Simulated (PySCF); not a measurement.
# Bonding in `CC(C)O[SiH2][SiH]([SiH3])[SiH3]`

Species: C3H16OSi4.
SMILES with atom numbers: `[CH3:1][CH:2]([CH3:3])[O:4][SiH2:5][SiH:6]([SiH3:7])[SiH3:8]` (hydrogens: H9, H10, H11 on C1; H12 on C2; H13, H14, H15 on C3; H16, H17 on Si5; H18 on Si6; H19, H20, H21 on Si7; H22, H23, H24 on Si8)

Cartesian coordinates in Å at the PBE0-D3(BJ)/def2-SVP level; atoms count from 1:
```
atom  x, y, z in Å
C1     2.6304    1.1255   -0.9342
C2     2.1346    0.0622    0.0299
C3     2.4847   -1.3427   -0.4161
O4     0.7229    0.1308    0.1532
Si5   -0.1388    1.1689    1.1379
Si6   -2.2714    0.2120    1.0469
Si7   -1.8205   -2.0583    0.6666
Si8   -3.4372    1.0875   -0.7866
H9     2.1775    0.9754   -1.9264
H10    2.3629    2.1347   -0.5851
H11    3.7250    1.0825   -1.0391
H12    2.5918    0.2422    1.0246
H13    3.5738   -1.4673   -0.5097
H14    2.1072   -2.0801    0.3070
H15    2.0215   -1.5529   -1.3925
H16    0.4440    1.1678    2.5210
H17   -0.0967    2.5817    0.6379
H18   -3.0401    0.4211    2.3156
H19   -1.3088   -2.2274   -0.7259
H20   -0.7965   -2.5608    1.6335
H21   -3.0624   -2.8790    0.8230
H22   -4.7368    0.3768   -0.9947
H23   -3.7118    2.5456   -0.5958
H24   -2.5935    0.9135   -2.0091
```

Bond orders from the PBE0/pcSseg-1 density (PySCF). The structure is a single PBE0-D3(BJ)/def2-SVP conformer in the gas phase; no vibrational or solvent corrections.

How far do the computed orders between heavy atoms stray from the drawn ones?

The largest departure is 0.148, at C2–O4 (drawn single, 0.852). Drawn single, order below 0.88: C2–O4 (0.852), Si5–Si6 (0.859) and Si6–Si7 (0.869).

Give the Mayer order of every bond between heavy atoms, beside its length.

| bond | drawn as | length (Å) | Mayer order |
| --- | --- | --- | --- |
| C1–C2 | single | 1.519 | 1.036 |
| C2–C3 | single | 1.515 | 1.038 |
| C2–O4 | single | 1.419 | 0.852 |
| O4–Si5 | single | 1.670 | 0.920 |
| Si5–Si6 | single | 2.339 | 0.859 |
| Si6–Si7 | single | 2.346 | 0.869 |
| Si6–Si8 | single | 2.343 | 0.892 |

Bonds between the same two heavy elements. C–C: all 2 within 0.02 of one another (1.036 to 1.038). Si–Si: lowest Si5–Si6 (0.859, 2.339 Å), highest Si6–Si8 (0.892, 2.343 Å); in 1 of the 3 pairs the longer bond (by over 0.003 Å) has the higher order (by 0.02 or more).

And the bonds to hydrogen?

C–H: 0.94 to 0.96 (7 bonds); H–Si: 0.90 to 0.93 (9 bonds).

Sum the orders of all bonds at each heavy atom with more than one neighbour and set the sums beside the valence in the SMILES.

C1 3.914 (drawn 4), C2 3.866 (drawn 4), C3 3.920 (drawn 4), O4 1.772 (drawn 2), Si5 3.585 (drawn 4), Si6 3.543 (drawn 4), Si7 3.655 (drawn 4), Si8 3.677 (drawn 4). Orders between atoms that aren't bonded are not in these sums.

For a closed shell the Mayer order of atoms A and B is Σ (PS)μν (PS)νμ over the basis functions μ on A and ν on B, with P the density and S the overlap matrix.

These values come from a run that also computed NMR shieldings. Time: 1.7 min wall (grids of density and orbitals included). Hardware: one thread of an x86-64 server (shared host).
